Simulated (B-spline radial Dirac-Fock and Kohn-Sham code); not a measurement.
# Ionisation of each subshell: Md³⁸⁺

System: the Md³⁸⁺ ion, configuration [Kr] 4d10 4f14 5s2 5p1; nuclear rms radius 5.8921 fm (A = 258).

The run's input, task.json:

```json
{"items": [{
  "Z": 101,
  "q": 38,
  "cfg": [[1, 0, 2], [2, 0, 2], [2, 1, 6], [3, 0, 2], [3, 1, 6], [3, 2, 10], [4, 0, 2], [4, 1, 6], [4, 2, 10], [4, 3, 14], [5, 0, 2], [5, 1, 1]],
  "A": 258,
  "rrms": 5.8921,
  "do": ["binding"]
}]}
```

Run with: `python xray_run.py task.json out`

Model: Dirac-Fock (average of configuration) total-energy differences with a finite nucleus, the Breit interaction including its frequency dependence, and self-energy and vacuum-polarisation corrections. Program: an atomic code on a B-spline grid. Electron correlation is not included. Energies are counted from the vacuum level.

All terms are in eV, carry their sign (relaxation lowers the binding energy) and add up to the binding energy; ⟨r⟩ is the mean radius of the orbital in the initial state.

```
subshell  −ε (Koopmans)  relaxation    Gaunt  retardation  self-energy  vacuum polarisation  binding energy  ⟨r⟩ (bohr)
      1s       147993.7      -94.26  -740.53        71.97      -505.19               146.19        146871.8       0.012
      2s        29929.4      -49.13   -95.64         7.80       -88.57                25.17         29729.0       0.049
   2p1/2        28982.4      -55.60  -159.30        13.77       -12.45                 4.20         28773.1       0.039
   2p3/2        22813.6      -47.55   -95.45        24.00        -8.31                -0.70         22685.6       0.050
      3s         8800.1      -21.89   -20.58         1.84       -20.90                 6.01          8744.6       0.127
   3p1/2         8366.2      -23.65   -33.37         2.36        -3.54                 1.12          8309.2       0.119
   3p3/2         6892.0      -19.56   -19.68         5.17        -2.34                -0.22          6855.4       0.139
   3d3/2         6227.9      -23.25   -15.26         1.64         1.16                -0.25          6191.9       0.119
   3d5/2         5948.2      -21.96   -11.05         1.78         0.48                -0.23          5917.2       0.125
      4s         3288.1       -5.16    -5.76         0.58        -5.89                 1.70          3273.5       0.272
   4p1/2         3083.8       -5.47    -9.03         0.67        -0.91                 0.31          3069.4       0.269
   4p3/2         2668.0       -3.95    -5.10         1.45        -0.60                -0.08          2659.7       0.305
   4d3/2         2350.5       -4.42    -3.46         0.38         0.35                -0.08          2343.3       0.297
   4d5/2         2275.6       -3.98    -2.39         0.43         0.17                -0.08          2269.8       0.307
   4f5/2         1862.1       -4.98    -1.03         0.05         0.34                -0.06          1856.4       0.286
   4f7/2         1840.9       -4.73    -0.51         0.06         0.26                -0.06          1836.0       0.290
      5s         1583.9       -0.58    -2.01         0.21        -1.96                 0.57          1580.2       0.515
      5p         1408.9       -0.43    -2.18         0.43        -0.23                 0.01          1406.5       0.575
```

For the deepest level, K (1s), the Breit terms make up -0.455 % of the binding energy, QED -0.244 % and orbital relaxation -0.064 %.

Going to the tabulated ground configuration of the next ion removes an electron from O2,3 (5p), computed at 1406.5 eV. NIST lists 1480 ± 70 eV as the ionisation energy of this species (theoretical), +73.47 eV from the computed value. Where a p, d or f shell is open in either ion the computed value averages over both j values and all terms, while the table refers to the lowest levels; that difference holds spin-orbit splitting (largest in heavy or highly charged ions), term energies where several electrons share open shells, and correlation, and it can reach 10 % or more.
